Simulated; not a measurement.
Reactions of C2H4N2O (`N#COCN`).

Gas-phase electronic energies from the program, PBE0-D4/def2-TZVP geometries. CCSD(T)/CBS is the MP2 limit (def2-TZVPP, def2-QZVPP) plus CCSD(T) − MP2 in def2-TZVPP, frozen cores. This one scheme is used for every species, atoms too. Functionals use def2-TZVPP. B3LYP here is the variant with VWN-RPA as its local correlation; programs differ in this. No spin–orbit coupling; open shells (•) take unrestricted orbitals. Spin–orbit coupling would lower the free atoms: a little for C, O. def2 core potentials past Kr. Bonds to In are less sure, by a few kJ/mol each and by 10 to 20 or more in all where they break to atoms, as the def2 sets lack core-valence functions. Each species was taken in one conformer, which may not be the lowest.

```
                                        reaction  CCSD(T)/CBS(def2) (kJ/mol)
`N#COCN` + `[OH][InH2]` → `NC[O][InH2]` + `N#CO`                          24
              `N#COCN` → 2 C• + 4 H• + 2 N• + O•                        3632
                          `N#COCN` → `C=NC(=N)O`                           ?
                          `N#COCN` → `N=C=C(N)O`                          86
                 `N#COCN` + BH₃ → `BCOC#N` + NH₃                         -46
                          `N#COCN` → `N=CC(N)=O`                        -103
                 `N#COCN` + H₂O → `N#COCO` + NH₃                           ?
                           `N#COCN` → `N=C1OC1N`                           ?
           `N#COCN` + `N=CO` → `N=COCN` + `N#CO`                          43
                         `N#COCN` → `NC1(O)C=N1`                          93
```

Question: Fill in the missing values. (Estimate.)

Answer: the program gave: `N#COCN` → `C=NC(=N)O`: -32.9 kJ/mol; `N#COCN` + H₂O → `N#COCO` + NH₃: +26.4 kJ/mol; `N#COCN` → `N=C1OC1N`: +45.8 kJ/mol.

Largest T1 diagnostic: 0.017, for `[OH][InH2]`.

Wall-clock times of runs on species here (3 to 11 atoms): PBE0-D4/def2-TZVPP single point (16 runs), 0.2 to 5.5 s each; MP2/def2-QZVPP single point (10 runs), 13 to 40 s each; PBE0-D4/def2-TZVP relaxation (16 runs), 0.8 to 84 s each; PBE0-D4/def2-TZVP vibrational analysis (14 runs), 0.8 s to 4.3 min each. They ran on 2 to 4 threads of various AMD EPYC, Arm Neoverse and Intel Xeon processors (where recorded). Some hosts were shared, and the program was a development build.
